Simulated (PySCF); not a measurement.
# Finite-field polarisability of Ge(2+) (germanium, charge +2)

[Ar] 3d10 4s2, closed-shell 1S. All numbers are calculated (PySCF 2.14, scalar relativity through the core potential, in aug-cc-pVTZ-PP with ECP10MDF (6s5p4d2f, 55 functions)). Frozen: 3s2 3p6 3d10. Energy changes in a uniform field (μhartree):

```
axis  F (au)        HF       MP2      CCSD   CCSD(T)
   x  0.0041  -100.529   -97.832   -96.087   -96.087
   x  0.0082  -402.140  -391.355  -384.391  -384.391
```

**Question.** Derive α along x at CCSD(T) from the two fields.

**Answer.** With ΔE = −αF²/2 − γF⁴/24, α = −(16 ΔE(F) − ΔE(2F))/(6F²) = 11.43 bohr³.

**Question.** And the mean polarisability at each level?

**Answer.** HF 11.96, MP2 11.64, CCSD 11.43, CCSD(T) 11.43 bohr³.
